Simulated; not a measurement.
Coulomb parameter of the 5f shell of the uranium ion U+ in the model configuration [Rn] 5f2 6d1 7s2, as a second difference U = [E(n + 1) + E(n - 1) - 2 E(n)] / (1)^2 with all orbitals relaxed. "Bare": the charge of the atom changes with n. "Screened": the 6d shell takes up the change at fixed total charge, which measures U(5f,5f) + U(6d,6d) - 2 U(5f,6d). All-electron calculation, scalar-relativistic Kohn-Sham, r2SCAN, spin-unpolarised, spherical densities, finite nucleus; meta-GGA in the generalised Kohn-Sham scheme; Fermi nuclear charge, rms radius 5.8571 fm. Program: a radial shooting solver on a logarithmic mesh with Libxc functionals. Estimate both.

Answer. U(bare) = 11.753 eV, U(screened by 6d) = 2.294 eV, against the Slater integral F0(5f,5f) = 18.003 eV with frozen orbitals.

Time and hardware: 5 timed runs behind this needed 0.14 to 0.15 s of wall time each (median 0.15 s), on one thread (processor not recorded).
